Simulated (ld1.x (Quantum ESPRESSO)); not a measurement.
# How hard is this S TM potential?

```json
{
  "Element": "sulfur (S)",
  "Generator": "ld1.x (Quantum ESPRESSO) 7.5",
  "Type": "norm-conserving Troullier–Martins (Kleinman–Bylander form)",
  "Functional": "LDA (PZ)",
  "Relativity": "non-relativistic",
  "Frozen core": "[Ne]",
  "Valence charge": "6",
  "Reference configuration": "3s2 3p4",
  "Partial waves": "3s (bound): rc 1.50 bohr; 3p (bound): rc 1.60 bohr",
  "Local potential": "all-electron potential smoothed inside 1.40 bohr (lloc = -1)",
  "Core correction": "a·sin(br)/r model core inside 1.30 bohr"
}
```

The pseudo-atom Hamiltonian at the reference potential is diagonalised in spherical Bessel functions j_l(qr) that vanish at 20 bohr, with q² up to the cutoff. All-electron valence levels (Ry): 3s -1.2619, 3p -0.5236.

**Question.** How do the lowest levels (Ry) of each channel move with the cutoff, and are there ghosts?

**Answer.**

| cutoff (Ry) | s #1 | p #1 | p #2 | d #1 | d #2 | f #1 | Σ f·Δε (mRy) |
| --- | --- | --- | --- | --- | --- | --- | --- |
| 8 | -1.1596 | -0.5030 | 0.0339 | 0.0719 | 0.1583 | 0.1179 | 287.6 |
| 12 | -1.2114 | -0.5212 | 0.0333 | 0.0718 | 0.1574 | 0.1179 | 111.1 |
| 18 | -1.2498 | -0.5223 | 0.0332 | 0.0718 | 0.1569 | 0.1179 | 30.1 |
| 25 | -1.2571 | -0.5230 | 0.0332 | 0.0717 | 0.1567 | 0.1179 | 12.5 |
| 40 | -1.2589 | -0.5237 | 0.0332 | 0.0717 | 0.1567 | 0.1179 | 6.2 |
| 50 | -1.2610 | -0.5237 | 0.0332 | 0.0717 | 0.1567 | 0.1179 | 2.0 |
| 60 | -1.2617 | -0.5237 | 0.0332 | 0.0717 | 0.1567 | 0.1179 | 0.6 |
| 80 | -1.2618 | -0.5237 | 0.0332 | 0.0717 | 0.1567 | 0.1179 | 0.3 |
| 400 | -1.2620 | -0.5237 | 0.0332 | 0.0717 | 0.1567 | 0.1179 | 0.0 |

Result: no extra level below or beside the all-electron valence levels (s, p, d, f tested); 10 mRy is reached at 35 Ry and 1 mRy at 60 Ry.

Its largest configuration-test error is +350 meV.

Timing: the calculation behind this took 0.91 s (wall time) on one thread (processor not recorded).
